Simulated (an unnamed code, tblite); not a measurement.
Two members of one family (Tetraethynylporphyrin complexes), computed with the unnamed code in the gas phase. HOMO and LUMO are taken over both spins. Binding counts from free atoms in the multiplicity of their measured ground term, without zero-point energy. Singlets are spin-restricted. Names give formal oxidation states. The structures are stationary points that may keep the symmetry of their start. Remarks come from the PBE and PBE0 runs and from stability tests at other levels; not every state was tested.

First: Ni tetraethynylporphyrin (singlet, charge 0, PBE-D4/def2-SVP geometry).

Cartesian coordinates in Å:
```
C -1.9357 5.6976 1.0044
C -1.5463 4.5523 0.8042
C -1.0927 3.2198 0.5683
C -1.0573 2.7349 -0.7474
C -1.4604 3.5353 -1.8737
C -1.2956 2.7525 -2.9814
C -0.7942 1.4865 -2.5132
N -0.6459 1.4719 -1.1365
C -0.5061 0.4258 -3.3839
C -0.7136 0.6024 -4.7841
C -0.8922 0.7566 -5.9882
C -0.0214 -0.8057 -2.9166
C 0.2736 -1.9020 -3.8012
C 0.7182 -2.9251 -3.0121
C 0.6892 -2.4350 -1.6589
N 0.2326 -1.1301 -1.5952
C 1.0872 -3.2227 -0.5679
C 1.5359 -4.5562 -0.8026
C 1.9232 -5.7023 -1.0054
C 1.0563 -2.7354 0.7480
C 1.4640 -3.5341 1.8737
C 1.3039 -2.7497 2.9810
C 0.8008 -1.4851 2.5123
N 0.6468 -1.4718 1.1369
C 0.5126 -0.4236 3.3837
C 0.7238 -0.5989 4.7834
C 0.9034 -0.7498 5.9872
C 0.0224 0.8051 2.9162
C -0.2765 1.9008 3.8019
C -0.7267 2.9219 3.0135
C -0.6949 2.4328 1.6600
N -0.2345 1.1292 1.5958
H -2.2791 6.7068 1.1813
H -1.8221 4.5658 -1.7976
H -1.4885 2.9860 -4.0338
H -1.0489 0.8923 -7.0478
H 0.1456 -1.8667 -4.8879
H 1.0447 -3.9306 -3.2959
H 2.2637 -6.7126 -1.1835
H 1.8248 -4.5650 1.7978
H 1.5008 -2.9825 4.0323
H 1.0625 -0.8831 7.0480
H -0.1476 1.8659 4.8886
H -1.0558 3.9257 3.2969
Ni -0.0001 -0.0001 -0.0005
```

```csv
level,HOMO (eV),LUMO (eV),gap (eV),binding per atom (eV)
PBE-D4/def2-SVP,-4.97,-3.45,1.52,5.98
r2SCAN-D4/def2-SVP,-5.18,-3.38,1.80,5.71
B3LYP-D4/def2-SVP,-5.54,-2.91,2.63,5.66
PBE0-D4/def2-SVP,-5.77,-2.91,2.86,5.78
```

Metal–donor distances: 4 × N 1.97 Å. The relaxed triplet lies at 0.13 eV (PBE0-D4/def2-SVP) to 0.92 eV (PBE-D4/def2-SVP) from the singlet. Remarks: restricted SCF unstable in HF.

Second: Co tetraethynylporphyrin (doublet, charge 0, PBE-D4/def2-SVP geometry).

Cartesian coordinates in Å:
```
C -4.934 -3.562 -0.482
C -3.944 -2.844 -0.383
C -2.791 -2.011 -0.270
C -1.869 -1.988 -1.330
C -2.042 -2.770 -2.528
C -0.966 -2.497 -3.326
C -0.153 -1.552 -2.604
N -0.706 -1.237 -1.375
C 1.050 -1.037 -3.119
C 1.481 -1.465 -4.411
C 1.848 -1.832 -5.522
C 1.842 -0.119 -2.410
C 3.078 0.409 -2.933
C 3.567 1.261 -1.981
C 2.623 1.242 -0.892
N 1.561 0.393 -1.154
C 2.794 2.008 0.273
C 3.950 2.839 0.385
C 4.942 3.553 0.480
C 1.871 1.988 1.332
C 2.041 2.774 2.527
C 0.962 2.503 3.324
C 0.150 1.557 2.603
N 0.707 1.239 1.376
C -1.052 1.042 3.118
C -1.486 1.470 4.409
C -1.860 1.835 5.519
C -1.842 0.119 2.411
C -3.076 -0.410 2.934
C -3.563 -1.265 1.984
C -2.620 -1.246 0.896
N -1.559 -0.393 1.156
H -5.807 -4.193 -0.570
H -2.889 -3.438 -2.710
H -0.722 -2.886 -4.320
H 2.172 -2.158 -6.500
H 3.497 0.144 -3.909
H 4.482 1.860 -1.992
H 5.817 4.183 0.565
H 2.889 3.440 2.711
H 0.717 2.897 4.315
H -2.189 2.158 6.496
H -3.495 -0.144 3.910
H -4.478 -1.867 1.998
Co 0.001 0.000 0.000
```

Estimate the same table for the second.


```csv
level,HOMO (eV),LUMO (eV),gap (eV),binding per atom (eV)
PBE-D4/def2-SVP,-4.78,-3.96,0.82,5.98
r2SCAN-D4/def2-SVP,-5.16,-3.36,1.81,5.71
B3LYP-D4/def2-SVP,-5.51,-2.89,2.63,5.66
PBE0-D4/def2-SVP,-5.74,-2.88,2.86,5.78
```

Metal–donor distances: 4 × N 1.98 Å. The relaxed quartet lies at -0.38 eV (BHLYP-D4/def2-SVP) to 0.70 eV (PBE-D4/def2-SVP) from the doublet, so the order hangs on the level.

Time and hardware: AMD EPYC 7R13, plus one NVIDIA H100 GPU. PBE-D4/def2-SVP single point in the unnamed code (4 runs), 6.5 to 20 s each on one NVIDIA H100 GPU, with 2 threads; B3LYP-D4/def2-SVP single point in the unnamed code (5 runs), 4.6 to 27 s each on one NVIDIA H100 GPU, with 2 threads; PBE0-D4/def2-SVP single point in the unnamed code (5 runs), 9.5 to 39 s each on one NVIDIA H100 GPU, with 2 threads; r2SCAN-D4/def2-SVP single point in the unnamed code (7 runs), 7 to 29 s each on one NVIDIA H100 GPU, with 2 threads; BHLYP-D4/def2-SVP single point in the unnamed code (2 runs), 21 to 62 s each on one NVIDIA H100 GPU, with 2 threads; PBE-D4/def2-SVP relaxation in the unnamed code (2 runs), 29 to 68 s each on one NVIDIA H100 GPU, with 2 threads. This isn't a like-for-like benchmark. The hosts and some GPUs were shared, so the times are rough. The unnamed code was a development build.
